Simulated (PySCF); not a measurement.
Al(Cl)3(NH3) (AlCl3H3N), SMILES N.[Cl][Al]([Cl])[Cl] (of its parts, which are bonded in the computed structure), neutral, multiplicity 1.

Coordinates come from a B3LYP-D3(BJ)/def2-SVP optimisation. The isomer is the one that the SMILES or the coordinates give; other isomers of the formula were not compared.

Level of theory: PBE/def2-TZVP run with PySCF.

Gas-phase values at a fixed geometry.

**Question.** Estimate the frontier levels, gap, dipole moment and polarisability. (An estimate is asked for; the answer gives what the named calculation found.)

**Answer.** 
```json
{
  "highest_occupied_level": "-7.11 eV",
  "lowest_empty_level": "-1.32 eV",
  "orbital_gap": "5.79 eV",
  "dipole_moment": "6.09 D",
  "quadrupole, principal values (traceless, Buckingham form, about the centre of nuclear charge)": "-9.39, -9.39, 18.78 D·Å",
  "mean_static_polarisability": "69.4 bohr³ (10.29 Å³)",
  "polarisability_principal_values": "63.0, 72.6, 72.6 bohr³"
}
```
